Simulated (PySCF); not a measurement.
Intended: AgF, triplet, at a GFN2-xTB geometry (such geometries of metal compounds can be far from the true shape) (the multiplicity is a formal guess) (core potentials on Ag), PBE0/def2-SVP, TDA (PySCF).

PySCF was given this input:
```python
from pyscf import gto, scf, dft, tdscf

mol = gto.Mole()
mol.atom = '''
    Ag   -0.000000   -0.000000   -0.331953
    F     0.000000    0.000000    1.733533
'''
mol.basis = 'def2-svp'
mol.ecp = {'Ag': 'def2-svp'}
mol.charge = 0
mol.spin = 2
mol.verbose = 3
mol.build()

mf = dft.UKS(mol)
mf.xc = 'pbe0'
mf.kernel()
td = mf.TDA()
td.nstates = 5
td.analyze()
td.kernel()
```

The log (banner, timings and long lists left out):

```
converged SCF energy = -246.482361918401  <S^2> = 2.0055248  2S+1 = 3.003681
Traceback (most recent call last):
  File "input.py", line 20, in <module>
    td.analyze()
  File "site-packages/pyscf/tdscf/uhf.py", line 573, in analyze
TypeError: unsupported operand type(s) for *: 'NoneType' and 'float'
```

Problem. What went wrong, and how is it mended?

Solution. td.analyze() was called ahead of td.kernel(). The run stops with an error: `TypeError: unsupported operand type(s) for *: 'NoneType' and 'float'`. Mend: kernel first.
```diff
 td.nstates = 5
-td.analyze()
 td.kernel()
+td.analyze(verbose=3)
```
The mended run converges to -246.48236 Eh.
